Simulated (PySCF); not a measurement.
Input for PySCF:
```python
from pyscf import gto, scf, dft

mol = gto.Mole()
mol.atom = '''
    Si    0.000000    0.000000    0.000000
'''
mol.basis = 'pcseg-1'
mol.charge = 0
mol.spin = 2
mol.verbose = 5
mol.build()

mf = dft.UKS(mol)
mf.xc = 'blyp'
mf.disp = 'd4'
mf.kernel()
```

### Question
Give the <S^2> at the level BLYP-D4/pcseg-1.

### Answer
2.001

### Question
Estimate the number of basis functions that BLYP-D4/pcseg-1 returns for this input.

### Answer
18

The <S^2> belongs to the state on which the SCF converged, which isn't shown to be the lowest. The number of basis functions is set by the element and the basis set alone.
